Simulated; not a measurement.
C3H6BF can be A, `C=C(F)BC`, or B, `CC1CB1F`.

Computed with an electronic-structure code on PBE0-D4/def2-TZVP structures; ΔE is electronic, products minus reactants. CBS: MP2 limit from def2 TZ/QZ plus the TZ coupled-cluster correction, frozen cores. DFT in def2-TZVPP. B3LYP here is the variant with VWN-RPA as its local correlation; programs differ in this. Each species was taken in one conformer, which may not be the lowest.

A:

```xyz
11

C    -0.4941   -1.0703   -1.3280
C    -0.1506   -1.1851   -0.0467
F    -0.1435   -2.4287    0.4885
B     0.2438   -0.0263    0.9032
C     0.3003    1.4637    0.4658
H    -0.5109   -0.0931   -1.7897
H    -0.7604   -1.9319   -1.9300
H     0.5184   -0.3176    2.0323
H    -0.3463    2.0580    1.1229
H     1.3097    1.8516    0.6513
H     0.0336    1.6797   -0.5696
```

B:

```xyz
11

C     1.121    0.285    0.800
C     0.302   -0.330   -0.309
C    -1.016    0.413   -0.787
B    -1.069   -0.941   -0.118
F    -1.806   -1.915    0.361
H     1.815   -0.442    1.227
H     0.484    0.641    1.615
H     1.703    1.139    0.440
H     0.897   -0.696   -1.145
H    -1.288    1.305   -0.225
H    -1.142    0.541   -1.859
```

(1) Which is lower in electronic energy at CCSD(T)/CBS, and by how much? (An estimate is asked.)

(2) Give E(B) − E(A) in kcal/mol with CCSD(T)/def2-TZVPP, B3LYP-D4, PBE0-D4, B2PLYP, CCSD/def2-TZVPP, r2SCAN-D4, PBE-D4. (Estimate.)

Largest T1 diagnostic: 0.012.

## Answers

(1) The program gave: B, by 21.8 kcal/mol.

(2) Computed: CCSD(T)/def2-TZVPP -21.5, B3LYP-D4 -19.1, PBE0-D4 -24.1, B2PLYP -20.8, CCSD/def2-TZVPP -22.0, r2SCAN-D4 -22.2, PBE-D4 -22.0. None reverses the order clearly.

From PBE to PBE0 (25 % exact exchange), in def2-TZVPP and without D4, E(B) − E(A) moves by −2.1 kcal/mol. In def2-TZVPP, CCSD(T) changes the Hartree–Fock value by −3.3 kcal/mol (the triples alone add +0.5 kcal/mol) and MP2 changes it by −7.1 kcal/mol.

Wall times of runs on species here (11 atoms): PBE0-D4/def2-TZVPP single point (2 runs), 1.1 to 2 s each; PBE-D4/def2-TZVPP single point (2 runs), 1.1 to 2 s each; B3LYP-D4/def2-TZVPP single point (2 runs), 1.9 to 3.1 s each; PBE0-D4/def2-TZVP relaxation (2 runs), 9 to 20 s each; PBE0-D4/def2-TZVP vibrational analysis, 59 s; CCSD(T)/def2-TZVPP single point (2 runs), 29 s to 1.7 min each. They ran on 4 threads of Arm Neoverse V2 or Intel Xeon 6975P-C. The hosts were shared, so the times are rough. The program was a development build.
